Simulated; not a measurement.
Results of a calculation; reference values are marked as such.
Cl+, configuration [Ne] 3s1.75 3p4 3d0.25 (fractional occupations, a model configuration). Level of theory: scalar-relativistic Kohn-Sham, PBEsol, spin-unpolarised, spherical densities, point nucleus (a radial shooting solver on a logarithmic mesh with Libxc functionals).

Local quantities along the radius. ELF = 1/(1 + alpha^2) is the electron localisation function; alpha = (tau - tau_W)/tau_unif compares the Pauli kinetic energy density with that of the uniform gas. tau is taken from the large components.

r (bohr)    ELF    alpha
0.007848  1.000  0.01324
0.0103    1.000  0.01475
0.01363   1.000  0.01717
0.01803   1.000  0.02105
0.02367   0.999  0.02739
0.03132   0.998  0.03923
0.04144   0.996  0.06309
0.05483   0.986   0.1175
0.07197   0.940   0.2526
0.09523   0.713   0.6338
0.126     0.325    1.441
0.1667    0.249    1.735
0.2188    0.501   0.9972
0.2895    0.784   0.5251
0.3831    0.861   0.4024
0.5069    0.774   0.5411
0.6653    0.269    1.647
0.8803    0.111    2.829
1.165     0.614   0.7935
1.529     0.831   0.4517
2.023     0.746   0.5831
2.676     0.381    1.275
3.541     0.038    5.037
4.648     0.002    20.39
6.15      0.001    37.64
8.138     0.000    75.08
10.77     0.000    263.4

On this mesh the ELF has minima near r = 0.14, 0.77 bohr, which separate the shells, and maxima near 0.38 (0.86), 1.5 (0.83).

Self-consistent cycle (total energy in hartree, residual of the potential): 1: -459.577772, 2e+00; 2: -459.852423, 1e+00; 3: -459.971258, 2e-01; 4: -459.972583, 4e-02; 5: -459.972734, 1e-03; 6: -459.972730, 6e-04; 7: -459.972730, 8e-05; 8: -459.972730, 1e-05; 9: -459.972730, 5e-07; 10: -459.972730, 2e-07; 11: -459.972730, 9e-08; 12: -459.972730, 7e-09; 13: -459.972730, 4e-10.

Timing: the calculation behind this took 0.12 s (wall time) on one thread of Arm Neoverse N1. The host was shared with other jobs.
